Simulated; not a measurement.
Species: Zn2+. Configuration: [Ar] 3d10 (the NIST ground configuration). Method: Dirac Kohn-Sham, LDA (Slater exchange, Perdew-Zunger correlation), spin-unpolarised, spherical densities, finite nucleus; Fermi nuclear charge, rms radius 3.9283 fm; computed with a radial shooting solver on a logarithmic mesh with Libxc functionals.

Radial electron density D(r) = 4 pi r^2 rho(r):

r (bohr),D(r) (e/bohr)
0.00189,0.8589
0.002131,1.070
0.002403,1.330
0.002709,1.651
0.003079,2.073
0.003472,2.559
0.003914,3.149
0.004413,3.863
0.004976,4.721
0.00561,5.744
0.006326,6.955
0.007132,8.376
0.008042,10.03
0.00914,12.05
0.01031,14.21
0.01162,16.60
0.0131,19.21
0.01477,21.99
0.01665,24.85
0.01878,27.71
0.02117,30.41
0.02387,32.83
0.02713,34.88
0.03059,36.17
0.03449,36.70
0.03889,36.45
0.04384,35.45
0.04943,33.90
0.05574,32.10
0.06284,30.47
0.07085,29.46
0.08053,29.49
0.0908,30.78
0.1024,33.19
0.1154,36.29
0.1301,39.34
0.1467,41.44
0.1654,41.82
0.1865,40.03
0.2103,36.22
0.239,30.75
0.2695,25.57
0.3039,21.59
0.3426,19.63
0.3863,19.80
0.4356,21.44
0.4911,23.39
0.5537,24.53
0.6243,24.11
0.7096,21.85
0.8,18.49
0.902,14.61
1.017,10.85
1.147,7.633
1.293,5.126
1.458,3.307
1.644,2.055
1.853,1.225
2.106,0.6667
2.375,0.3520
2.677,0.1708
3.019,0.07473
3.404,0.02894

D(r) has 3 maxima, at r = 0.0353, 0.159, 0.572 bohr, and minima at 0.0755, 0.359 bohr, inside which lie 2.11, 10.92 electrons.

The run behind this took 0.11 s (wall time) on one thread (processor not recorded).
